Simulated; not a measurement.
Question: Species: Fm4+. Configuration: [Hg] 5f10 6p5.75 6d0.25 (fractional occupations, a model configuration). All-electron calculation, Dirac Kohn-Sham, LDA (Slater exchange, VWN5 correlation), spin-unpolarised, spherical densities, finite nucleus; open shells fill j = l - 1/2 first; Fermi nuclear charge, rms radius 5.89 fm (estimated from 0.836 A^(1/3) + 0.57 fm). Program: a radial shooting solver on a logarithmic mesh with Libxc functionals. Some entries of the table are withheld. Estimate them.

| orbital | occ. | eigenvalue (Ry) | r(max) (bohr) | <r^2> (bohr^2) |
|---|---|---|---|---|
| 1s1/2 | 2 | -10443.00 | 0.006928 | 0.0002054 |
| 2s1/2 | 2 | -2018.064 | 0.04257 | 0.002980 |
| 2p1/2 | 2 | -1955.459 | 0.02952 | 0.002006 |
| 2p3/2 | 4 | -1526.231 | 0.03956 | 0.003161 |
| 3s1/2 | 2 | -525.1920 | 0.1208 | 0.01937 |
| 3p1/2 | 2 | -495.7540 | 0.1111 | 0.01720 |
| 3p3/2 | 4 | -394.7277 | 0.1308 | 0.02322 |
| 3d3/2 | 4 | -348.0763 | 0.09982 | 0.01723 |
| 3d5/2 | 6 | -328.6473 | 0.1049 | 0.01880 |
| 4s1/2 | 2 | -142.5423 | 0.2677 | 0.08830 |
| 4p1/2 | 2 | -128.7822 | 0.2627 | 0.08696 |
| 4p3/2 | 4 | -101.3359 | 0.3000 | 0.1127 |
| 4d3/2 | 4 | -79.50864 | 0.2865 | 0.1097 |
| 4d5/2 | 6 | -74.63407 | 0.2968 | 0.1175 |
| 4f5/2 | 6 | -45.84398 | 0.2473 | 0.1062 |
| 4f7/2 | 8 | -44.48952 | 0.2518 | 0.1098 |
| 5s1/2 | 2 | -35.50117 | 0.5440 | 0.3596 |
| 5p1/2 | 2 | -29.78463 | 0.5545 | 0.3824 |
| 5p3/2 | 4 | -22.61579 | 0.6288 | 0.4961 |
| 5d3/2 | 4 | -14.21501 | (1) | (2) |
| 5d5/2 | 6 | -13.14919 | (3) | (4) |
| 6s1/2 | 2 | -7.74029 | 1.131 | 1.675 |
| 6p1/2 | 2 | -5.96408 | 1.215 | 2.019 |
| 6p3/2 | 3.75 | -4.72242 | 1.413 | 2.747 |
| 5f5/2 | 6 | -3.89404 | 0.8080 | 1.223 |
| 5f7/2 | 4 | -3.73170 | 0.8242 | 1.289 |
| 6d3/2 | 0.25 | -2.69595 | 1.782 | 4.717 |
| 6d5/2 | 0 | -2.58526 | 1.857 | 5.085 |

Answer: 
(1) 5d3/2 r(max) (bohr): 0.6650
(2) 5d3/2 <r^2> (bohr^2): 0.5969
(3) 5d5/2 r(max) (bohr): 0.6882
(4) 5d5/2 <r^2> (bohr^2): 0.6430

Time and hardware: the calculation behind this needed 0.22 s (wall time) on one thread (processor not recorded).
